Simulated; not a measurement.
Consider the substitution at a C–O bond: `C#C[O][SbH2]` + `CC=N` → `C#C/N=C\C` + `[OH][SbH2]`.

Calculated with an electronic-structure code (gas phase, PBE0-D4/def2-TZVP geometries, no zero-point term in ΔE). CBS: MP2 limit from def2 TZ/QZ plus the TZ coupled-cluster correction, frozen cores. DFT in def2-TZVPP. Elements past krypton have def2 core potentials. For Sb outer-core shells are correlated without core-valence functions, which leaves a few kJ/mol of doubt a bond. Each species was taken in one conformer, which may not be the lowest.

CCSD(T)/CBS gives -34.0 kJ/mol.

Another level gave -34.9 kJ/mol. Which?
A. r2SCAN0/def2-TZVPP
B. CCSD(T)/def2-TZVPP
C. HF/def2-TZVPP
D. RPA@PBE/def2-TZVPP

A. r2SCAN0 -34.9, RPA@PBE/def2-TZVPP -24.9, CCSD(T)/def2-TZVPP -29.7, HF/def2-TZVPP -18.4 kJ/mol.

Largest T1 diagnostic among the species: 0.015.

From BLYP to BHLYP (50 % exact exchange), in def2-TZVPP and without D4, ΔE moves by +6.0 kJ/mol. At CCSD(T), def2-SVP lies +17.6 kJ/mol from the extrapolated value and def2-TZVPP +4.3 kJ/mol. In def2-TZVPP, CCSD(T) changes the Hartree–Fock value by −11.3 kJ/mol (the triples alone add −3.1 kJ/mol) and MP2 changes it by −16.9 kJ/mol.

CCSD(T)/CBS has its own doubt, a few kJ/mol and more with outer-core shells, so smaller differences from it don't rank the levels.

Wall-clock times of runs on species here (5 to 10 atoms): PBE0-D4/def2-TZVPP single point (4 runs), 1.1 to 3.2 s each; PBE0-D4/def2-TZVP vibrational analysis (4 runs), 27 s to 2.6 min each. They ran on 2 threads of various AMD EPYC and Arm Neoverse processors (where recorded). Some hosts were shared, and the program was a development build.
